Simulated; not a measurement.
Job for Al(OH)3(PH3) (AlH6O3P), SMILES P.[OH][Al]([OH])[OH] (of its parts, which are bonded in the computed structure), neutral, multiplicity 1, PBE/def2-SVPD. Coordinates come from a PBE0-D3(BJ)/def2-SVP optimisation. The structure was generated by enumeration; whether it is a known compound was not checked. Other conformers were not sampled.

Input:
```yaml
crystal:
  periodic: [false, false, false]
  atoms:
    - {symbol: Al, position_ang: [0.00000000, -0.00000000, 0.70120363]}
    - {symbol: O, position_ang: [1.64351379, -0.45149284, 0.92358456]}
    - {symbol: H, position_ang: [1.87273087, -1.30879450, 1.28548376]}
    - {symbol: O, position_ang: [-1.21276116, -1.19757827, 0.92358456]}
    - {symbol: H, position_ang: [-2.06981473, -0.96743525, 1.28548375]}
    - {symbol: O, position_ang: [-0.43075262, 1.64907112, 0.92358455]}
    - {symbol: H, position_ang: [0.19708385, 2.27622977, 1.28548375]}
    - {symbol: P, position_ang: [-0.00000000, -0.00000000, -1.83746550]}
    - {symbol: H, position_ang: [0.22957506, -1.21797413, -2.52538177]}
    - {symbol: H, position_ang: [0.94000902, 0.80780490, -2.52538177]}
    - {symbol: H, position_ang: [-1.16958406, 0.41016923, -2.52538178]}
basis:
  gaussian:
    orbitals: def2-SVPD
hamiltonian:
  xc: {name: PBE}
```

It prints:

```
WARN dft: RAYON_NUM_THREADS=1 ignored (pool sized by the plan → 1); use --threads N
Functional definition: PBE
integrals: 0.10 GiB planned
1401 factors; their error is unknown
mean field: 0.66 GiB planned
mean field evaluation 1: about -22084.7616 eV, gradient 1.1e2 eV
mean field evaluation 2: about -21821.2695 eV, gradient 3.0e2 eV
mean field evaluation 4: about -22104.7367 eV, gradient 1.6e1 eV
mean field evaluation 8: about -22105.5436 eV, gradient 1.8e-1 eV
mean field evaluation 16: about -22105.4801 eV, gradient 1.2e-4 eV
mean field -22105.48005155 eV, -812.3614082618 hartree, gradient 2.7e-5 eV, S^2 0.000000; 0 other end points of the search recorded, 0 dependent functions left out
reference -22105.48011153 eV, -812.3614104663 hartree; 29, 29 occupied and 136, 136 virtual orbitals, 1401 factors
Total energy: -22105.48011153 eV, -812.3614104663 hartree
```

The run converged.
